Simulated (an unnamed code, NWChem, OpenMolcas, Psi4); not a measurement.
## Abstraction of Cl: C2H2Cl2Si + CCl2F → C2H2ClSi + CCl3F

Gas-phase species: C2H2Cl2Si `C#C[SiH](Cl)Cl`, singlet; CCl2F `F[C](Cl)Cl`, doublet; C2H2ClSi `C#C[SiH]Cl`, doublet; CCl3F (trichlorofluoromethane) `FC(Cl)(Cl)Cl`, singlet. A radical takes Cl: the energy is the difference in strength between the Si–Cl bond broken and the C–Cl bond made.

Shapes, held fixed at every level: PBE0-D4/def2-TZVP. Programs: unnamed code, NWChem 7.3.0, OpenMolcas 26.06, Psi4 1.11. A level may come from different programs for different species; with the same settings they agree closely. The zero-point and thermal change to 298 K, harmonic and unscaled (PBE0-D4/def2-TZVP), is -2.1 kJ/mol.

| level | kind | ΔH(298 K) (kJ/mol) | less CCSD(T)/CBS estimate |
| --- | --- | --- | --- |
| HF/def2-TZVPP | Hartree–Fock | +181.8 | +32.7 |
| B3LYP/6-31G* (spherical functions) | global hybrid | +140.4 | -8.7 |
| PBE0-D4/def2-TZVPP | global hybrid | +145.2 | -3.9 |
| wB97X-V/def2-TZVPP | range-separated hybrid | +153.3 | +4.2 |
| B2PLYP/def2-TZVPP | double hybrid | +152.5 | +3.4 |
| CCSD(T)/def2-SVP | coupled cluster or CI | +138.9 | -10.2 |
| CCSD/def2-TZVPP | coupled cluster or CI | +154.2 | +5.1 |
| CCSD(T)/CBS estimate | coupled cluster or CI | +149.1 | 0.0 |

The highest level, CCSD(T)/CBS estimate, gives ΔH(298 K) = +149.1 kJ/mol; the levels span +138.9 to +181.8. The column of differences is taken from that level and isn't an error. No measured value is set beside it here. Spin contamination: C2H2ClSi (⟨S²⟩ up to 0.83). Open shells run unrestricted. The CBS estimate extrapolates MP2 from def2-TZVPP and def2-QZVPP and adds CCSD(T) − MP2 in the triple-zeta set, cores frozen.

Timing: CCSD(T)/def2-TZVPP single point in the unnamed code (4 runs, 4 to 7 atoms), 17 s to 3.6 min each on 2 to 4 threads. Each time covers all that its run computed. Some hosts were shared, so the times are rough. The unnamed code was a development build.
